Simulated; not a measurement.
Reactions of C3HF3, SMILES `C#CC(F)(F)F`.

Computed with an electronic-structure code on PBE0-D4/def2-TZVP structures; ΔE is electronic, products minus reactants. CBS: MP2 limit from def2 TZ/QZ plus the TZ coupled-cluster correction, frozen cores. This one scheme is used for every species. Functionals use def2-TZVPP. One conformer a species, not always the lowest.

| reaction | CCSD(T)/CBS(def2) (kcal/mol) |
| --- | --- |
| `C#CC(F)(F)F` + HCl → `FC(F)(F)Cl` + `C#C` | 7.1 |
| `C#CC(F)(F)F` + `[SiH3]S` → `C#CS[SiH3]` + `FC(F)F` | ? |
| `C#CC(F)(F)F` + `NCN` → `C#CNCN` + `FC(F)F` | 0.4 |
| `C#CC(F)(F)F` + H–F → `FC(F)(F)F` + `C#C` | -2.2 |

Question: Fill in the missing values. (An estimate is asked.)

Answer: the program gave: `C#CC(F)(F)F` + `[SiH3]S` → `C#CS[SiH3]` + `FC(F)F`: -2.1 kcal/mol.

Largest T1 diagnostic: 0.013, for `C#C`.

Wall-clock times of runs on species here: PBE0-D4/def2-TZVP vibrational analysis (10 runs), 1.2 s to 2.4 min each. They ran on 2 to 4 threads of Arm Neoverse V1 or Arm Neoverse V2 (where recorded). Some shared hosts; development build.
